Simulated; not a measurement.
Basis-set extrapolation for `C#C[Si](C)(C)Cl` (PBE0-D4/def2-TZVP geometry, frozen core, the Gaussian-basis code of the program). Multiplicity 1, RHF reference.

```tsv
	def2-TZVPP	def2-QZVPP
HF	-904.100134	-904.128606
MP2 correlation	-0.960811	-1.031331
CCSD(T) correlation	-1.062344	not run
```

Energies in hartree. Use E(X) = E(∞) + A·exp(−7.88·√X) for Hartree–Fock and E(X) = E(∞) + B·X^(−2.97) for correlation, with X = 3 and 4, and add CCSD(T) minus MP2 of the smaller set to the MP2 limit.

Q: What is the CCSD(T) energy at the basis-set limit?

A: HF limit: -904.128606 + (-0.028472) × 0.13774 = -904.13253. MP2 limit: -1.031331 + (-0.070520) × 0.74074 = -1.08357. Higher-order term: -1.062344 − (-0.960811) = -0.10153. Total: -905.31763 hartree, 97.4 kcal/mol below CCSD(T)/def2-TZVPP.

Wall times of runs on this molecule (13 atoms): PBE0-D4/def2-TZVPP single point, 2.3 s; PBE0-D4/def2-TZVP relaxation, 12 s. They ran on one NVIDIA H100 GPU, with 2 threads of AMD EPYC 7R13. The hosts and some GPUs were shared, and the program was a development build.
